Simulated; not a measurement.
Results of a calculation; reference values are marked as such.
All-electron atom: No I in [Rn] 5f12.5 7s2 7p1.5 (fractional occupations, a model configuration).

Code: a radial shooting solver on a logarithmic mesh with Libxc functionals. Model: scalar-relativistic Kohn-Sham, BLYP, spin-unpolarised, spherical densities, finite nucleus; Fermi nuclear charge, rms radius 5.9 fm (estimated from 0.836 A^(1/3) + 0.57 fm).

Energy parts (eV):
total: -994372.43
kinetic: 1228853.69
electron-nucleus: -2571214.21
Hartree: 363558.44
exchange-correlation: -15570.35

Orbitals (lengths in bohr, moments of r in powers of bohr; r(max) is where P^2 peaks):
orbital  occ.  eigenvalue (eV)    r(max)
1s          2        -149962.4  0.006633
2s          2        -29228.55   0.04084
2p          6        -23272.21   0.03612
3s          2        -7621.433    0.1166
3p          6        -6005.612    0.1221
3d         10        -4821.908    0.1004
4s          2        -2059.752    0.2584
4p          6        -1534.339    0.2815
4d         10        -1083.253    0.2839
4f         14        -632.9616    0.2420
5s          2        -485.7172    0.5234
5p          6        -315.9235    0.5881
5d         10        -159.7132    0.6537
6s          2         -74.5328     1.089
6p          6         -34.7432     1.327
5f       12.5         -17.5400    0.7781
7s          2          -7.4123     2.761
7p        1.5          -2.2084     4.033

The highest occupied level is 7p at -2.208 eV. The electron density at the nucleus is 1.637e+07 e/bohr^3 (large components only).

The calculation behind this needed 0.21 s on one thread (processor not recorded).
